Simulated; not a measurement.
All-electron atom: Sb+ in [Kr] 4d10 5s2 5p2 (the NIST ground configuration).

Calculated with a radial shooting solver on a logarithmic mesh with Libxc functionals: scalar-relativistic Kohn-Sham, PBEsol, spin-unpolarised, spherical densities, finite nucleus; Fermi nuclear charge, rms radius 4.6802 fm.

Energy parts (eV):
part                       energy
total                 -176279.159
kinetic                184344.912
electron-nucleus      -425995.190
Hartree                 69915.813
exchange-correlation    -4544.695

Orbitals (lengths in bohr, moments of r in powers of bohr):
[
 {"orbital": "1s", "occ.": "2", "eigenvalue (eV)": "-30296.70", "<1/r>": "54.30", "<r>": "0.02843"},
 {"orbital": "2s", "occ.": "2", "eigenvalue (eV)": "-4617.871", "<1/r>": "12.41", "<r>": "0.1227"},
 {"orbital": "2p", "occ.": "6", "eigenvalue (eV)": "-4147.465", "<1/r>": "11.91", "<r>": "0.1071"},
 {"orbital": "3s", "occ.": "2", "eigenvalue (eV)": "-911.9840", "<1/r>": "4.420", "<r>": "0.3308"},
 {"orbital": "3p", "occ.": "6", "eigenvalue (eV)": "-758.6349", "<1/r>": "4.207", "<r>": "0.3289"},
 {"orbital": "3d", "occ.": "10", "eigenvalue (eV)": "-524.3982", "<1/r>": "3.976", "<r>": "0.3055"},
 {"orbital": "4s", "occ.": "2", "eigenvalue (eV)": "-157.1572", "<1/r>": "1.759", "<r>": "0.7908"},
 {"orbital": "4p", "occ.": "6", "eigenvalue (eV)": "-110.1750", "<1/r>": "1.602", "<r>": "0.8523"},
 {"orbital": "4d", "occ.": "10", "eigenvalue (eV)": "-41.9689", "<1/r>": "1.295", "<r>": "1.029"},
 {"orbital": "5s", "occ.": "2", "eigenvalue (eV)": "-20.7086", "<1/r>": "0.6000", "<r>": "2.155"},
 {"orbital": "5p", "occ.": "2", "eigenvalue (eV)": "-12.0309", "<1/r>": "0.4797", "<r>": "2.660"},
 {"orbital": "6s", "occ.": "0", "eigenvalue (eV)": "-4.5483", "<1/r>": "0.2264", "<r>": "5.625"}
]

The highest occupied level is 5p at -12.031 eV. The density falls to 0.001 e/bohr^3 at r = 4.26 bohr.

Run time: the calculation behind this needed 0.17 s of wall time on one thread of Arm Neoverse N1. The host was shared with other jobs, which can slow a run.
